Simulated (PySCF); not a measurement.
B(H)3(PH3) anion (BH₆P), SMILES B.P (of its parts, which are bonded in the computed structure), charge -1, multiplicity 2.

Geometry: B3LYP-D3(BJ)/def2-SVPD. The multiplicity is an assumed one; other spin states were not compared. The isomer is the one that the SMILES or the coordinates give; other isomers of the formula were not compared.

Calculation: B3LYP-D3(BJ)/def2-SVPD (PySCF 2.14.0).

Frequencies are harmonic and unscaled.

Estimate the vibrational spectrum. (An estimate is asked for; the answer gives what the named calculation found.)


| mode | ν (cm⁻¹) | IR (km/mol) | moving atoms (share of kinetic energy) |
|---|---|---|---|
| 1 | 98 | 0.8 | H 99 % |
| 2 | 484 | 6.2 | H 89 % |
| 3 | 518 | 0.8 | H 98 % |
| 4 | 548 | 1.2 | B 53 %, H 26 %, P 22 % |
| 5 | 753 | 93.3 | H 91 %, P 9 % |
| 6 | 800 | 7.5 | H 78 %, B 19 % |
| 7 | 812 | 9.3 | H 79 %, B 13 %, P 9 % |
| 8 | 887 | 11.7 | H 96 % |
| 9 | 1061 | 1027.8 | H 92 %, P 8 % |
| 10 | 1066 | 135.6 | H 82 %, B 18 % |
| 11 | 1142 | 52.4 | H 95 % |
| 12 | 1144 | 10.9 | H 94 % |
| 13 | 1188 | 496.4 | H 100 % |
| 14 | 1647 | 72.8 | H 100 % |
| 15 | 2327 | 190.8 | H 96 % |
| 16 | 2356 | 65.6 | H 96 % |
| 17 | 2376 | 321.1 | H 92 % |
| 18 | 2395 | 254.6 | H 89 %, B 11 % |
